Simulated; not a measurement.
Calculated with an electronic-structure code (gas phase, PBE0-D4/def2-TZVP geometries, no zero-point term in ΔE). CCSD(T)/CBS is the MP2 limit (def2-TZVPP, def2-QZVPP) plus CCSD(T) − MP2 in def2-TZVPP, frozen cores. DFT in def2-TZVPP. Each species was taken in one conformer, which may not be the lowest.

`CO[SiH](F)SC` + `NC(=O)[SiH2]Cl` → `CO[SiH](Cl)SC` + `NC(=O)[SiH2]F`  (redistribution)

| level | ΔE (eV) |
| --- | --- |
| r2SCAN | 0.16 |
| MP2/def2-QZVPP | 0.12 |

Problem. What does CCSD(T)/CBS give? (Best estimate.)

Solution. Computed: +0.14 eV. The listed levels differ from it by 0.02, -0.02 eV.

Largest T1 diagnostic among the species: 0.015.

CCSD(T)/CBS has its own doubt, a few kJ/mol and more with outer-core shells, so smaller differences from it don't rank the levels.

Wall time of a run on species here: PBE0-D4/def2-TZVP vibrational analysis, 3.2 min. It ran on 2 threads of Arm Neoverse V1. Shared host; development build.
